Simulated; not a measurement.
Consider the hydrogenolysis of the Si–O bond: `OC[SiH](O)F` + H₂ → `OC[SiH2]F` + H₂O.

Calculated with an electronic-structure code (gas phase, PBE0-D4/def2-TZVP geometries, no zero-point term in ΔE). CCSD(T)/CBS adds triple-zeta CCSD(T) − MP2 to the extrapolated MP2 energy (def2 sets, frozen cores). This one scheme is used for every species. Functionals use def2-TZVPP. Each species was taken in one conformer, which may not be the lowest.

```tsv
level	ΔE (kJ/mol)
BLYP-D4	100.6
r2SCAN-D4	105.1
PBE0-D4	93.2
PBE	90.0
r2SCAN0	101.2
CCSD(T)/def2-TZVPP	98.3
HF/CBS(def2)	90.9
MP2/CBS(def2)	103.0
```

What does CCSD(T)/CBS give? (An estimate is asked.)

The calculation gave: +97.6 kJ/mol. The listed levels differ from it by 3.0, 7.5, -4.4, -7.6, 3.6, 0.7, -6.7, 5.4 kJ/mol.

Largest T1 diagnostic among the species: 0.011.

Leaving LDA and LC-ωPBE aside and taking each functional with its dispersion term where it has one, the values, not all of them listed here, spread over 12.2 kJ/mol, from HSE06-D4 to r2SCAN-D4. LDA lies +9.6 kJ/mol from PBE without D4. The D4 term adds +6.1 kJ/mol with B3LYP and +3.3 kJ/mol with PBE0; it sums over pairs of atoms, weighted by their polarisabilities, and B3LYP, whose exchange is more repulsive, gets the larger term. In def2-TZVPP, CCSD(T) changes the Hartree–Fock value by +7.4 kJ/mol (the triples alone add +2.6 kJ/mol) and MP2 changes it by +12.8 kJ/mol.

B3LYP here is the variant with VWN-RPA as its local correlation; programs differ in this.

CCSD(T)/CBS has its own doubt, a few kJ/mol and more with outer-core shells, so smaller differences from it don't rank the levels.

Wall-clock times of runs on species here (2 to 10 atoms): BLYP-D4/def2-TZVPP single point (4 runs), 0.1 to 2.3 s each; LC-wPBE/def2-TZVPP single point (2 runs), 1.8 to 3 s each; PBE0-D4/def2-TZVP relaxation (4 runs), 0.15 to 44 s each; CCSD(T)/def2-TZVPP single point (4 runs), 0.1 s to 2.6 min each. They ran on 2 to 4 threads of Arm Neoverse V1 (where recorded). Some hosts were shared, and the program was a development build.
